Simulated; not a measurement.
Reactions of `CCS[SiH2]Cl`.

Isolated molecules relaxed with PBE0-D4/def2-TZVP; ΔE leaves out vibrations. CCSD(T)/CBS adds triple-zeta CCSD(T) − MP2 to the extrapolated MP2 energy (def2 sets, frozen cores). This one scheme is used for every species, atoms too. DFT in def2-TZVPP. B3LYP here is the variant with VWN-RPA as its local correlation; programs differ in this. No spin–orbit coupling; open shells (•) take unrestricted orbitals. Spin–orbit coupling would lower the free atoms: a little for C, Cl, S, Si. def2 core potentials past Kr. For Ge, I outer-core shells are correlated without core-valence functions, so the limit isn't a true one: a few kJ/mol of doubt a bond, and 10 to 20 or more in all where bonds break to atoms. Scalar relativity is left out up to krypton. One conformer a species, not always the lowest.

```json
{"reaction": "`CCS[SiH2]Cl` + H–F → `FCS[SiH2]Cl` + CH₄", "B3LYP-D4 (kJ/mol)": "31", "CCSD(T)/CBS(def2) (kJ/mol)": "49"}
{"reaction": "`CCS[SiH2]Cl` → 2 C• + Cl• + 7 H• + S• + Si•", "B3LYP-D4 (kJ/mol)": "4216", "CCSD(T)/CBS(def2) (kJ/mol)": "4234"}
{"reaction": "`CCS[SiH2]Cl` + CH₄ → `CCS[SiH2]C` + HCl", "B3LYP-D4 (kJ/mol)": "109", "CCSD(T)/CBS(def2) (kJ/mol)": "105"}
{"reaction": "`CCS[SiH2]Cl` + `CCN` → `CCN[SiH2]Cl` + `CCS`", "B3LYP-D4 (kJ/mol)": "-7", "CCSD(T)/CBS(def2) (kJ/mol)": "-5"}
{"reaction": "`CCS[SiH2]Cl` + HI → `Cl[SiH2]I` + `CCS`", "B3LYP-D4 (kJ/mol)": "-16", "CCSD(T)/CBS(def2) (kJ/mol)": "-21"}
{"reaction": "`CCS[SiH2]Cl` + `N[SiH2][SiH3]` → `[SiH3][SiH2]N[SiH2]Cl` + `CCS`", "B3LYP-D4 (kJ/mol)": "-11", "CCSD(T)/CBS(def2) (kJ/mol)": "-11"}
{"reaction": "`CCS[SiH2]Cl` + H₂ → `CCS[SiH3]` + HCl", "B3LYP-D4 (kJ/mol)": "84", "CCSD(T)/CBS(def2) (kJ/mol)": "84"}
{"reaction": "`CCS[SiH2]Cl` + `CN[SiH3]` → `CN([SiH3])[SiH2]Cl` + `CCS`", "B3LYP-D4 (kJ/mol)": "-10", "CCSD(T)/CBS(def2) (kJ/mol)": "-11"}
{"reaction": "`CCS[SiH2]Cl` + `CB(O)F` → `CCOB(C)F` + `S[SiH2]Cl`", "B3LYP-D4 (kJ/mol)": "32", "CCSD(T)/CBS(def2) (kJ/mol)": "36"}
{"reaction": "`CCS[SiH2]Cl` + `C=C[NH][GeH3]` → `C=C[N]([GeH3])[SiH2]Cl` + `CCS`", "B3LYP-D4 (kJ/mol)": "-6", "CCSD(T)/CBS(def2) (kJ/mol)": "-11"}
```

Largest T1 diagnostic: 0.012, for `C=C[NH][GeH3]`.

Wall-clock times of runs on species here (2 to 15 atoms): PBE0-D4/def2-TZVPP single point (22 runs), 0.05 to 9 s each on 2 to 4 threads, plus one NVIDIA H100 GPU for 3 of the runs; B3LYP-D4/def2-TZVPP single point (22 runs), 0.1 to 12 s each on 2 to 4 threads, plus one NVIDIA H100 GPU for 3 of the runs; PBE0-D4/def2-TZVP relaxation (22 runs), 0.15 to 84 s each on 2 to 4 threads, plus one NVIDIA H100 GPU for 3 of the runs; PBE0-D4/def2-TZVP vibrational analysis (16 runs), 0.15 s to 6.6 min each on 2 to 4 threads. They ran on various AMD EPYC, Arm Neoverse and Intel Xeon processors (where recorded). Some hosts and some GPUs were shared, and the program was a development build.
